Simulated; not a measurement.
Saddle point of C₂H₉NSi, closed shell (C₂H₆Si (C[Si]C) + NH₃ → C₂H₉NSi (C[SiH](C)N); bonds formed: Si1–H4; dative contacts that become bonds: Si1–N5; bonds broken: H4–N5), PBE0-D4/def2-TZVP structure:

```json
{"atom": "Si1", "x (Å)": "-0.6367", "y (Å)": "0.2440", "z (Å)": "0.3148"}
{"atom": "C2", "x (Å)": "0.8467", "y (Å)": "1.2055", "z (Å)": "0.9706"}
{"atom": "C3", "x (Å)": "-0.2159", "y (Å)": "-1.5842", "z (Å)": "0.4812"}
{"atom": "H4", "x (Å)": "-1.7284", "y (Å)": "0.5129", "z (Å)": "-0.8797"}
{"atom": "N5", "x (Å)": "-0.5940", "y (Å)": "0.3914", "z (Å)": "-1.5841"}
{"atom": "H6", "x (Å)": "1.7664", "y (Å)": "0.8454", "z (Å)": "0.4953"}
{"atom": "H7", "x (Å)": "0.7522", "y (Å)": "2.2773", "z (Å)": "0.7845"}
{"atom": "H8", "x (Å)": "0.9439", "y (Å)": "1.0668", "z (Å)": "2.0517"}
{"atom": "H9", "x (Å)": "0.7729", "y (Å)": "-1.7981", "z (Å)": "0.0576"}
{"atom": "H10", "x (Å)": "-0.9557", "y (Å)": "-2.2111", "z (Å)": "-0.0224"}
{"atom": "H11", "x (Å)": "-0.2010", "y (Å)": "-1.8820", "z (Å)": "1.5331"}
{"atom": "H12", "x (Å)": "-0.3162", "y (Å)": "-0.3661", "z (Å)": "-2.2010"}
{"atom": "H13", "x (Å)": "-0.4338", "y (Å)": "1.2981", "z (Å)": "-2.0013"}
```

Energies are electronic, without zero-point energy. Barriers and step energies count from the start structure reached by relaxing down the imaginary mode; all methods use the PBE0-D4 structures, on which another method's saddle can fall below an end. Basis: def2-TZVPP, with def2-QZVPP for the basis limit; cores frozen in the correlated methods. B3LYP uses VWN-RPA correlation. Extrapolation: Hartree–Fock as exp(−7.88 √X), correlation as X^−2.97.

```csv
method,barrier (eV),step energy (eV)
SPW92,0.990,-1.765
PBE-D4,?,-1.757
BLYP-D4,1.223,-1.791
r2SCAN-D4,1.162,-1.996
B97M-V,1.292,-1.942
PBE0-D4,1.292,-1.890
B3LYP-D4,1.338,-1.913
r2SCAN0-D4,1.312,-2.040
BHLYP-D4,?,-2.056
CAM-B3LYP-D4,1.381,-2.015
wB97X-V,1.403,-2.023
wB97M-V,1.432,-1.901
B2PLYP,1.350,-1.984
PBE-QIDH,?,-2.017
RPA on PBE,1.426,-1.858
HF,1.892,-2.218
MP2,1.371,-2.018
CCSD,1.542,-1.963
CCSD(T),1.448,-1.917
```

(1) Fill in the withheld barriers. (To be estimated.)

No T1 diagnostic of these runs exceeds 0.012. The restricted Hartree–Fock reference is unstable towards an unrestricted one at one or more of these structures.

Results:

(1) Computed: PBE-D4 1.125; BHLYP-D4 1.542; PBE-QIDH 1.392 eV. Each is the energy of the saddle less that of the start structure, by the same method.

For comparison, the barrier by CCSD(T) at an estimated basis limit (MP2 extrapolated from triple and quadruple zeta, plus CCSD(T) − MP2 in triple zeta) is 1.401 eV.

Losses and insertions of silylenes and their heavier kin drive the gas-phase chemistry of silicon and germanium vapour deposition.

For scale, one of the runs: CCSD(T)/def2-TZVPP, 261 basis functions, launched by `dft run in.yaml --threads 4 --pin off --events-out ev --progress --plain --max-ram 9574MiB`. Hardware: 4 CPU threads of an Arm Neoverse V1, shared host. Wall time 2.3 min; peak host memory 6.2 GiB.
